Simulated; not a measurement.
All-electron atom: the mendelevium ion Md2+ in [Rn] 5f12 6d1 (not the ground configuration). Method: Dirac Kohn-Sham, BLYP, spin-unpolarised, spherical densities, finite nucleus; open shells fill j = l - 1/2 first; Fermi nuclear charge, rms radius 5.89 fm (estimated from 0.836 A^(1/3) + 0.57 fm); computed with a radial shooting solver on a logarithmic mesh with Libxc functionals.

Normalised radial functions P(r) = r R(r) (large component), r in bohr:

```
   r/bohr * 6p1/2, o 6d5/2 (the largest magnitude, 1.02, reaches the edge; | marks zero, & curves that meet)
0.0004954                             &
0.0006768                             &
0.0009247                             &
 0.001253                             o*
 0.001712                             o*
 0.002339                             o*
 0.003195                             o*
 0.004365                             o *
 0.005964                             o  *
 0.008082                             o  *
  0.01104                             o   *
  0.01508                             o    *
  0.02061                             |o   *
  0.02815                             |o  *
  0.03846                             | &
  0.05213                           * |  o
  0.07121                       *     |   o
  0.09729                       *     |  o
   0.1329                             *o
   0.1816                          o  |        *
   0.2481                        o    |       *
   0.3362                        *   o|
   0.4593              *              |    o
   0.6275                        *    |      o
   0.8572                             | o             *
    1.171                     o       |                          *
    1.587             o               |                     *
    2.168           o                 |          *
    2.962              o              |  *
    4.047                    o        *
    5.529                         o   *
    7.553                            o*
```

6p1/2: eigenvalue -55.686 eV, 4 radial nodes at r = 0.0442, 0.132, 0.305, 0.674 bohr, <r> = 1.35 bohr, 90 % of the charge inside 1.95 bohr. 6d5/2 (empty): eigenvalue -14.123 eV, 3 radial nodes at r = 0.139, 0.362, 0.904 bohr, <r> = 2.60 bohr, 90 % of the charge inside 3.97 bohr.

Time and hardware: the calculation behind this took 0.22 s on one thread (processor not recorded).
